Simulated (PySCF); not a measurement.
PySCF input (TPSSh/def2-TZVPD):

```python
from pyscf import gto, scf, dft

mol = gto.M(
    atom='''
    Si    0.04723359   -0.02930386    0.99259502
    I     1.12228249    1.76295077   -0.13286679
    I    -1.13475929   -1.75521013   -0.12932812
    ''',
    basis='def2-tzvpd',
    ecp='def2-tzvp',
    charge=1,
    spin=1,
    verbose=4,
)

mf = dft.UKS(mol, xc='tpssh').density_fit(auxbasis='def2-universal-jkfit')
mf.grids.level = 3
mf.conv_tol = 1e-9
mf.max_cycle = 100
mf.max_memory = 1500
mf.kernel()
if not mf.converged:
    mf = mf.newton()
    mf.kernel(mf.make_rdm1())
for _ in range(2):
    mo, _, stable, _ = mf.stability(return_status=True)
    if stable:
        break
    mf.kernel(mf.make_rdm1(mo, mf.mo_occ))
mf.analyze()
```

Output:

```
ECP def2-tzvp not found for  Si
PySCF version 2.14.0

[INPUT] verbose = 4
[INPUT] num. atoms = 3
[INPUT] num. electrons = 63
[INPUT] charge = 1
[INPUT] spin (= nelec alpha-beta = 2S) = 1
[INPUT] symmetry False subgroup None
[INPUT] Mole.unit = angstrom
[INPUT] Symbol           X                Y                Z      unit          X                Y                Z       unit  Magmom
[INPUT]  1 Si     0.047233590000  -0.029303860000   0.992595020000 AA    0.089258548980  -0.055376269793   1.875732740407 Bohr   0.0
[INPUT]  2 I      1.122282490000   1.762950770000  -0.132866790000 AA    2.120806540495   3.331494126391  -0.251081844150 Bohr   0.0
[INPUT]  3 I     -1.134759290000  -1.755210130000  -0.129328120000 AA   -2.144384275406  -3.316866436762  -0.244394727005 Bohr   0.0

nuclear repulsion = 235.176742652503
number of shells = 53
number of NR pGTOs = 277
number of NR cGTOs = 161
basis = def2-tzvpd
ecp = def2-tzvp

******** <class 'pyscf.df.df_jk.DFUKS'> ********
method = DFUKS
initial guess = minao
damping factor = 0
level_shift factor = 0
DIIS = <class 'pyscf.scf.diis.CDIIS'>
diis_start_cycle = 1
diis_space = 8
diis_damp = 0
SCF conv_tol = 1e-09
SCF conv_tol_grad = None
SCF max_cycles = 100
direct_scf = False
number electrons alpha = 32  beta = 31
XC library pyscf.dft.libxc version 7.1.2
    S. Lehtola, C. Steigemann, M. J. T. Oliveira, and M. A. L. Marques,  SoftwareX 7, 1–5 (2018)
XC functionals = tpssh
    V. N. Staroverov, G. E. Scuseria, J. Tao, and J. P. Perdew,  J. Chem. Phys. 119, 12129 (2003)
radial grids:
    Treutler-Ahlrichs [JCP 102, 346 (1995); DOI:10.1063/1.469408] (M4) radial grids

becke partition: Becke, JCP 88, 2547 (1988); DOI:10.1063/1.454033
pruning grids: <function nwchem_prune>
grids dens level: 3
symmetrized grids: False
atomic radii adjust function: <function treutler_atomic_radii_adjust>
small_rho_cutoff = 0
Set gradient conv threshold to 3.16228e-05
tot grids = 63096
******** <class 'pyscf.df.df.DF'> ********
auxbasis = def2-universal-jkfit
init E= -800.399042270004
  alpha nocc = 32  HOMO = -0.970302568030959  LUMO = -0.793029709414336
  beta  nocc = 31  HOMO = -1.26566404171443  LUMO = -0.970302568030974

WARN: HOMO -0.970302568030959 >= LUMO -0.970302568030974

cycle= 1 E= -880.488040763555  delta_E= -80.1  |g|= 3.56  |ddm|= 19.9
[...]
  beta  nocc = 31  HOMO = -0.46312998458142  LUMO = -0.376752817435833
  HOMO = -0.446157158532  LUMO = -0.376752817436  gap/eV = 1.88859
Extra cycle  E= -884.488136984216  delta_E= -9.32e-12  |g|= 4.61e-06  |ddm|= 1.3e-05
converged SCF energy = -884.488136984216  <S^2> = 0.75830866  2S+1 = 2.0082915
uhf_internal: lowest eigs of H = [0.12617466 0.13756461 0.14654269]
<class 'pyscf.df.df_jk.DFUKS'> wavefunction is stable in the internal stability analysis
**** SCF Summaries ****
Total Energy =                        -884.488136984215998
Nuclear Repulsion Energy =             235.176742652502810
One-electron Energy =                -1892.390468526615678
Two-electron Energy =                  772.725588889896926
Two-electron Coulomb Energy =          837.642363246652394
DFT Exchange-Correlation Energy =      -64.916774356755425
HOMO-LUMO gap [eV] =                     1.888588317040208
**** MO energy ****
                             alpha | beta                alpha | beta
MO #1   energy= -66.2931325761771  | -66.2903862031513  occ= 1 | 1
MO #2   energy= -6.98524124422748  | -6.98428275833633  occ= 1 | 1
MO #3   energy= -6.98523966497131  | -6.98428109534716  occ= 1 | 1
MO #4   energy= -5.51499529656896  | -5.51165190837396  occ= 1 | 1
MO #5   energy= -5.0209520016842   | -5.01904356956509  occ= 1 | 1
MO #6   energy= -5.02094917398148  | -5.01904053716162  occ= 1 | 1
MO #7   energy= -5.01257365703665  | -5.01234673874774  occ= 1 | 1
MO #8   energy= -5.01257308918205  | -5.01234615815567  occ= 1 | 1
MO #9   energy= -5.01095134674025  | -5.01029538762918  occ= 1 | 1
MO #10  energy= -5.01095017138203  | -5.01029437337245  occ= 1 | 1
MO #11  energy= -3.86447698013916  | -3.86170708657875  occ= 1 | 1
MO #12  energy= -3.86244417456693  | -3.85764308040643  occ= 1 | 1
MO #13  energy= -3.85962111613315  | -3.85603942916802  occ= 1 | 1
MO #14  energy= -2.09477300440302  | -2.09275864050982  occ= 1 | 1
MO #15  energy= -2.09475317326542  | -2.09274526568032  occ= 1 | 1
MO #16  energy= -2.09197026255352  | -2.09047626190044  occ= 1 | 1
MO #17  energy= -2.09196697666205  | -2.09047267710766  occ= 1 | 1
MO #18  energy= -2.09071047804716  | -2.0888179302476   occ= 1 | 1
MO #19  energy= -2.09069814246884  | -2.08881084218415  occ= 1 | 1
MO #20  energy= -2.08352004447661  | -2.08307739250362  occ= 1 | 1
MO #21  energy= -2.08351727236152  | -2.08307473343085  occ= 1 | 1
MO #22  energy= -2.08346365925781  | -2.08297670974593  occ= 1 | 1
MO #23  energy= -2.08346293633352  | -2.08297489496714  occ= 1 | 1
MO #24  energy= -0.914680212017944 | -0.906755175719787 occ= 1 | 1
MO #25  energy= -0.894651144961898 | -0.886802716576345 occ= 1 | 1
MO #26  energy= -0.682817207659255 | -0.663327662504809 occ= 1 | 1
MO #27  energy= -0.560921863445816 | -0.549158975482272 occ= 1 | 1
MO #28  energy= -0.510743800049285 | -0.498149354784001 occ= 1 | 1
MO #29  energy= -0.502375983497904 | -0.495053177544777 occ= 1 | 1
MO #30  energy= -0.474161265224123 | -0.472194417650122 occ= 1 | 1
MO #31  energy= -0.468383594972837 | -0.46312998458142  occ= 1 | 1
MO #32  energy= -0.446157158532318 | -0.376752817435833 occ= 1 | 0
MO #33  energy= -0.3335214283575   | -0.315126930494854 occ= 0 | 0
MO #34  energy= -0.26032659028209  | -0.248867068721451 occ= 0 | 0
MO #35  energy= -0.207021548423753 | -0.189626778809449 occ= 0 | 0
MO #36  energy= -0.152600865946645 | -0.149768214146913 occ= 0 | 0
MO #37  energy= -0.118425367353544 | -0.110449041927954 occ= 0 | 0
MO #38  energy= -0.116688746388781 | -0.109163167084898 occ= 0 | 0
MO #39  energy= -0.109212279996811 | -0.107372652019288 occ= 0 | 0
MO #40  energy= -0.103806422907438 | -0.0993573489909325 occ= 0 | 0
MO #41  energy= -0.103117702409757 | -0.098752959728671 occ= 0 | 0
MO #42  energy= -0.0950374937954138 | -0.0939030738818314 occ= 0 | 0
MO #43  energy= -0.092846847283922 | -0.0880388192776138 occ= 0 | 0
MO #44  energy= -0.0786555718812088 | -0.074636503862174 occ= 0 | 0
MO #45  energy= -0.0713681104363205 | -0.0707974410137773 occ= 0 | 0
MO #46  energy= -0.0661860175400755 | -0.0647211552307883 occ= 0 | 0
MO #47  energy= -0.0503837590726805 | -0.0467367936774306 occ= 0 | 0
MO #48  energy= -0.0499468602870419 | -0.0355367436736088 occ= 0 | 0
MO #49  energy= -0.0361108910699118 | -0.0271296446846719 occ= 0 | 0
MO #50  energy= -0.0315020063930975 | -0.0267524564157361 occ= 0 | 0
MO #51  energy= -0.0277649740706879 | -0.0186378313934961 occ= 0 | 0
MO #52  energy= -0.0148523108894418 | -0.00914224446388756 occ= 0 | 0
MO #53  energy= -0.0019747631627649 | 0.00267813751962731 occ= 0 | 0
MO #54  energy= 0.00487815129636604 | 0.00615017686776087 occ= 0 | 0
MO #55  energy= 0.0285557103475885 | 0.0317177950117067 occ= 0 | 0
MO #56  energy= 0.0322116511395445 | 0.0397617638373325 occ= 0 | 0
MO #57  energy= 0.0434950374068934 | 0.0483158836472296 occ= 0 | 0
MO #58  energy= 0.0506545404887869 | 0.0536066789435232 occ= 0 | 0
MO #59  energy= 0.0557490314608736 | 0.0594826973431956 occ= 0 | 0
MO #60  energy= 0.0771102733862481 | 0.0788580280219936 occ= 0 | 0
MO #61  energy= 0.0867599713495996 | 0.0911030697033337 occ= 0 | 0
MO #62  energy= 0.0919931461451656 | 0.0951106719445092 occ= 0 | 0
MO #63  energy= 0.0932942477684316 | 0.0958283989157957 occ= 0 | 0
MO #64  energy= 0.10136928540259   | 0.11411903425566   occ= 0 | 0
MO #65  energy= 0.101838379927261  | 0.117171021591704  occ= 0 | 0
MO #66  energy= 0.119653389357821  | 0.125274620877284  occ= 0 | 0
MO #67  energy= 0.162258818745083  | 0.168516052600412  occ= 0 | 0
MO #68  energy= 0.169781729710661  | 0.173815051518184  occ= 0 | 0
MO #69  energy= 0.170166731700547  | 0.174091789103972  occ= 0 | 0
MO #70  energy= 0.17052810307171   | 0.174834275242557  occ= 0 | 0
MO #71  energy= 0.183779639501525  | 0.191136476994973  occ= 0 | 0
MO #72  energy= 0.187287776934681  | 0.193228916330874  occ= 0 | 0
MO #73  energy= 0.190010285376616  | 0.197287283690687  occ= 0 | 0
MO #74  energy= 0.193043617049435  | 0.200872667199229  occ= 0 | 0
MO #75  energy= 0.195819417629682  | 0.201042899216481  occ= 0 | 0
MO #76  energy= 0.21936373717735   | 0.223797893246724  occ= 0 | 0
MO #77  energy= 0.241710431282308  | 0.252740638215544  occ= 0 | 0
MO #78  energy= 0.256601775421034  | 0.261709113134613  occ= 0 | 0
MO #79  energy= 0.263687086738029  | 0.272889146605769  occ= 0 | 0
MO #80  energy= 0.279083245543974  | 0.286511709164062  occ= 0 | 0
MO #81  energy= 0.286131155224922  | 0.294854273661149  occ= 0 | 0
MO #82  energy= 0.320286192635276  | 0.328107269441353  occ= 0 | 0
MO #83  energy= 0.33191140633839   | 0.345141042841124  occ= 0 | 0
MO #84  energy= 0.342021885647046  | 0.349158187946105  occ= 0 | 0
MO #85  energy= 0.547908532795065  | 0.553585889775648  occ= 0 | 0
MO #86  energy= 0.552953728560733  | 0.564343530100826  occ= 0 | 0
MO #87  energy= 0.577903184932329  | 0.585723776862796  occ= 0 | 0
MO #88  energy= 0.581248110464352  | 0.591191992497671  occ= 0 | 0
MO #89  energy= 0.582435937370236  | 0.592434936057615  occ= 0 | 0
MO #90  energy= 0.603664507087241  | 0.613223022963741  occ= 0 | 0
MO #91  energy= 0.617852545386899  | 0.625140582414297  occ= 0 | 0
MO #92  energy= 0.618747823082507  | 0.62942339875073   occ= 0 | 0
MO #93  energy= 0.639541399424669  | 0.642154251753423  occ= 0 | 0
MO #94  energy= 0.64078659061958   | 0.64322898796146   occ= 0 | 0
MO #95  energy= 0.641980187351818  | 0.643763128975869  occ= 0 | 0
MO #96  energy= 0.645824805801452  | 0.65318438542216   occ= 0 | 0
MO #97  energy= 0.679395586589004  | 0.691624940248771  occ= 0 | 0
MO #98  energy= 0.681796812167485  | 0.692175595376139  occ= 0 | 0
MO #99  energy= 0.778252979489155  | 0.791463695627986  occ= 0 | 0
MO #100 energy= 0.794520290761187  | 0.805666953616062  occ= 0 | 0
MO #101 energy= 0.810336018296305  | 0.824799068378987  occ= 0 | 0
MO #102 energy= 0.814594147162329  | 0.828953971973281  occ= 0 | 0
MO #103 energy= 0.846172601135322  | 0.85345734970581   occ= 0 | 0
MO #104 energy= 0.87623323058978   | 0.899253260060876  occ= 0 | 0
[...]
```
